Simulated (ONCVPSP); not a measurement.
# Building the ONCV potential for Ba (PBE, scalar-relativistic).

barium (Ba), optimised norm-conserving Vanderbilt (ONCV), made with ONCVPSP 4.0.1 (PBE, scalar-relativistic). Core [Kr] 4d10 5s2, reference 5p6 6s2. Waves: 6s: rc 3.80 bohr, ncon 4, nbas 9, qcut 1.6 1/bohr, 1 projector; 5p: rc 3.15 bohr, ncon 4, nbas 7, qcut 5.2 1/bohr, 2 projectors, debl 3.8 Ha; d scattering state at 0.21 Ha: rc 3.20 bohr, ncon 3, nbas 6, qcut 3.2 1/bohr, 1 projector. Local part: polynomial inside 2.90 bohr (lpopt 5, dvloc0 1 Ha). Core correction: none.

In the d channel the program set the typed energies aside and used 0.050 Ha.

All-electron outer shells of the reference configuration (PBE, scalar-relativistic, ld1.x):

| shell | level (eV) | outermost node (bohr) | outermost maximum (bohr) |
| --- | --- | --- | --- |
| 5p | -18.74 | 0.86 | 1.67 |
| 6s | -3.23 | 1.97 | 4.16 |

Results:

| Property | Result |
| --- | --- |
| Cutoffs needed | 4.6 Ha and 5.5 Ha (the cutoffs (Ha) at which the residual kinetic energy of the hardest occupied pseudo-wave falls to 1 and 0.1 mHa per electron) |
| Ghost test | ghosts flagged at negative energy: s at -1.67 eV; no localised positive-energy state flagged; a true bound ghost makes a file unfit for plane-wave use |
| Configuration tests | 1 of 4 tests not solved or not reliable |

Generation and tests took about 3.9 s on one core of a shared server CPU.
